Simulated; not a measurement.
```yaml
crystal:
  periodic: [false, false, false]
  atoms:
    - {symbol: Hg, position_ang: [-0.039331, -0.085486, 0.110418]}
    - {symbol: C, position_ang: [0.093930, 0.022348, 2.108953]}
    - {symbol: N, position_ang: [-0.118465, -0.029160, 3.193408]}
    - {symbol: C, position_ang: [-0.085431, 0.224455, -1.913590]}
    - {symbol: N, position_ang: [0.044111, -0.232798, -3.234998]}
basis:
  gaussian: {orbitals: def2-TZVP, nuclear_model: gaussian}
hamiltonian: {xc: {name: BHLYP}, dispersion: d4}
output: {forces: true}
```

```sh
$ dft run in.yaml --threads 4 --pin off --events-out ev --progress --plain --max-ram 3916MiB
```

Shortened log:

```
Functional definition: BHLYP
1253 factors; their error is unknown
mean field evaluation 1: about -9210.7843 eV, gradient 6.9e1 eV
mean field evaluation 2: about -9180.1297 eV, gradient 1.3e2 eV
mean field evaluation 4: about -9220.9687 eV, gradient 1.4e1 eV
mean field evaluation 8: about -9221.3531 eV, gradient 1.1e-1 eV
mean field evaluation 16: about -9221.4536 eV, gradient 3.7e-3 eV
mean field -9221.45356548 eV, -338.8821680055 hartree, gradient 5.3e-5 eV, S^2 0.000000; 0 other end points of the search recorded, 0 dependent functions left out
reference -9221.45372898 eV, -338.8821740142 hartree; 23, 23 occupied and 144, 144 virtual orbitals, 1253 factors
Total energy: -9221.61244766 eV, -338.8880068180 hartree
Atom 0 at    -0.039331    -0.085486     0.110418 Å, force     0.323684     0.988068    -0.502881 eV/Å
Atom 1 at     0.093930     0.022348     2.108953 Å, force     0.417320    -0.411959    -4.674273 eV/Å
Atom 2 at    -0.118465    -0.029160     3.193408 Å, force    -0.666140    -0.047851     4.980762 eV/Å
Atom 3 at    -0.085431     0.224455    -1.913590 Å, force     1.383786    -5.762142   -14.358152 eV/Å
Atom 4 at     0.044111    -0.232798    -3.234998 Å, force    -1.458650     5.233884    14.554543 eV/Å
Dipole moment:    -0.000481    -0.040483     0.031821 e Å
```

It took 2.3 s on 4 threads of Intel Xeon Platinum 8259CL on a shared host.

In the def2 sets Hg takes a core potential; there is no spin–orbit coupling.
